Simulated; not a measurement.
Reactions of C3H3F3, SMILES `FC=C(F)CF`.

Computed with an electronic-structure code on PBE0-D4/def2-TZVP structures; ΔE is electronic, products minus reactants. CCSD(T)/CBS adds triple-zeta CCSD(T) − MP2 to the extrapolated MP2 energy (def2 sets, frozen cores). This one scheme is used for every species. Double bonds are as drawn, so ΔE can hold a change between cis and trans. DFT in def2-TZVPP. B3LYP here is the variant with VWN-RPA as its local correlation; programs differ in this. Each species was taken in one conformer, which may not be the lowest.

```
                                       reaction  CCSD(T)/CBS(def2) (kJ/mol)
`F/C=C(\F)CF` + SiH₄ → `F/C=C(\[SiH3])CF` + H–F                           ?
            `F/C=C(\F)CF` → `F/C=C/F` + `[CH]F`                         379
      `F/C=C(\F)CF` + CH₄ → `C/C=C(\F)CF` + H–F                           ?
                  `F/C=C(\F)CF` → `CC(F)=C(F)F`                         -22
 `F/C=C(\F)CF` + H₂ → `F/C=C/F` + fluoromethane                         -40
                  `F/C=C(\F)CF` → `C=CC(F)(F)F`                        -105
  `F/C=C(\F)CF` + `CNBO` → `CNBOCF` + `F/C=C/F`                           ?
                    `F/C=C(\F)CF` → `FCC=C(F)F`                         -34
        `F/C=C(\F)CF` + H₂ → `C/C(F)=C\F` + H–F                        -125
                  `F/C=C(\F)CF` → `C=C(F)C(F)F`                         -49
```

(1) Fill in the missing values. (Estimate.)

Largest T1 diagnostic: 0.018, for `[CH]F`.

## Answers

(1) The program gave: `F/C=C(\F)CF` + SiH₄ → `F/C=C(\[SiH3])CF` + H–F: -102.3 kJ/mol; `F/C=C(\F)CF` + CH₄ → `C/C=C(\F)CF` + H–F: -69.2 kJ/mol; `F/C=C(\F)CF` + `CNBO` → `CNBOCF` + `F/C=C/F`: +31.6 kJ/mol.

Wall-clock times of runs on species here (2 to 13 atoms): PBE0-D4/def2-TZVPP single point (17 runs), 0.05 to 4.9 s each; PBE0-D4/def2-TZVP relaxation (17 runs), 0.15 to 55 s each; PBE0-D4/def2-TZVP vibrational analysis (15 runs), 0.15 s to 4.8 min each; CCSD(T)/def2-TZVPP single point (17 runs), 0.1 s to 8.4 min each. They ran on 2 to 4 threads of various AMD EPYC, Arm Neoverse and Intel Xeon processors (where recorded). Some hosts were shared, and the program was a development build.
